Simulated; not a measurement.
A set of 12 reactions (ligand exchange), with CCSD(T)/CBS values in kJ/mol:

```json
{"reaction": "`CO[SiH2][SiH](O)F` + `N[SiH2]F` → `CO[SiH2]N[SiH2]F` + `O[SiH2]F`", "ΔE": "-92.2"}
{"reaction": "`B[C](=C)[AlH][CH3]` + `N=C(F)S` → `B/N=C(/F)S` + `C=[CH][AlH][CH3]`", "ΔE": "-90.2"}
{"reaction": "`[SiH3]C1N[SiH2]1` + `NCS` → `NCS[SiH3]` + `C1N[SiH2]1`", "ΔE": "-48.5"}
{"reaction": "`N[SiH](F)Br` + `N[SiH](N)O` → `N[Si@H](O)N[Si@@H](N)F` + HBr", "ΔE": "13.0"}
{"reaction": "`CCN(C)BCl` + NH₃ → `NBCl` + `CCNC`", "ΔE": "17.5"}
{"reaction": "`N[SiH]([SiH3])BF` + `C=CCO` → `C=CCO[SiH3]` + `N[SiH2]BF`", "ΔE": "-79.5"}
{"reaction": "`[CH3][AlH][O][SiH2]C` + HBr → `[CH3][AlH][Br]` + `C[SiH2]O`", "ΔE": "-6.8"}
{"reaction": "`O[SiH2]OCS` + `C[SiH](N)O` → `C[SiH](O)N[SiH2]O` + `OCS`", "ΔE": "43.9"}
{"reaction": "`[AlH2][SiH2]BC[SiH3]` + `C[SeH]` → `C[Se][SiH3]` + `CB[SiH2][AlH2]`", "ΔE": "-45.2"}
{"reaction": "`[SiH3][NH][AlH][Cl]` + `N[CH2][GeH3]` → `[SiH3]N[CH2][GeH3]` + `[NH2][AlH][Cl]`", "ΔE": "6.0"}
{"reaction": "`C=C[CH2][GeH]([F])[F]` + `CCO` → `CC[O][GeH]([F])[F]` + `C=CC`", "ΔE": "-40.7"}
{"reaction": "`N[SiH2][SiH2]N` + `N[SiH](N)O` → `N[SiH2]N[SiH](N)O` + `N[SiH3]`", "ΔE": "-91.8"}
```

Program: an electronic-structure code. Geometries: PBE0-D4/def2-TZVP. ΔE: electronic, gas phase. CCSD(T)/CBS is the MP2 limit (def2-TZVPP, def2-QZVPP) plus CCSD(T) − MP2 in def2-TZVPP, frozen cores. This one scheme is used for every species. DFT in def2-TZVPP. B3LYP here is the variant with VWN-RPA as its local correlation; programs differ in this. For Br, Ge, Se outer-core shells are correlated without core-valence functions, which leaves a few kJ/mol of doubt a bond. Scalar relativity is left out up to krypton. Each species was taken in one conformer, which may not be the lowest.

(1) Give the mean, mean absolute and largest difference (level minus CCSD(T)/CBS, kJ/mol) for: ωB97X-V, ωB97M-V, B2PLYP, r2SCAN, PBE0, B3LYP, HF/def2-TZVPP, MP2/def2-TZVPP, SCS-MP2/def2-TZVPP, HF/def2-QZVPP, MP2/def2-QZVPP, SCS-MP2/def2-QZVPP, HF/CBS(def2), CCSD/CBS(def2). (An estimate is asked.)

The largest T1 diagnostic in the set is 0.015, for `B/N=C(/F)S` (customary mark 0.02).

CCSD(T)/CBS is a level of theory with its own doubt, and the functionals carry their triple-zeta basis error, so these figures describe this set and don't rank the functionals.

## Answers

(1) The calculation gave: 
| level | mean | mean absolute | largest |
| --- | --- | --- | --- |
| ωB97X-V | -0.2 | 2.5 | -6.9 |
| ωB97M-V | -1.5 | 2.0 | -5.9 |
| B2PLYP | -2.2 | 3.6 | -8.8 |
| r2SCAN | -0.5 | 4.7 | -10.7 |
| PBE0 | 1.7 | 8.0 | 18.4 |
| B3LYP | -1.6 | 5.8 | -15.8 |
| HF/def2-TZVPP | -6.7 | 9.8 | -27.4 |
| MP2/def2-TZVPP | -2.4 | 3.5 | -8.9 |
| SCS-MP2/def2-TZVPP | -2.9 | 4.2 | -13.6 |
| HF/def2-QZVPP | -6.9 | 10.3 | -29.5 |
| MP2/def2-QZVPP | -2.2 | 3.2 | -8.6 |
| SCS-MP2/def2-QZVPP | -2.7 | 3.8 | -13.7 |
| HF/CBS(def2) | -6.9 | 10.4 | -29.7 |
| CCSD/CBS(def2) | -0.7 | 1.2 | -3.9 |

Wall-clock times of runs on species here (2 to 15 atoms): PBE0-D4/def2-TZVPP single point (46 runs), 0.46 to 20 s each on 2 to 4 threads, plus one NVIDIA H100 GPU for 8 of the runs; B97M-V/def2-TZVPP single point (35 runs), 1.2 to 24 s each on 2 to 4 threads, plus one NVIDIA H100 GPU for 2 of the runs; wB97M-V/def2-TZVPP single point (46 runs), 1.5 to 26 s each on 2 to 4 threads, plus one NVIDIA H100 GPU for 8 of the runs; MP2/def2-QZVPP single point (40 runs), 4 to 42 s each on 2 to 4 threads, plus one NVIDIA H100 GPU for 8 of the runs; PBE0-D4/def2-TZVP relaxation (46 runs), 2.4 s to 1.7 min each on 2 to 4 threads, plus one NVIDIA H100 GPU for 8 of the runs; PBE0-D4/def2-TZVP vibrational analysis (35 runs), 3.5 s to 4.4 min each on 2 to 4 threads, plus one NVIDIA H100 GPU for 2 of the runs. They ran on various AMD EPYC, Arm Neoverse and Intel Xeon processors (where recorded). Some hosts and some GPUs were shared, so the times are rough. The program was a development build.
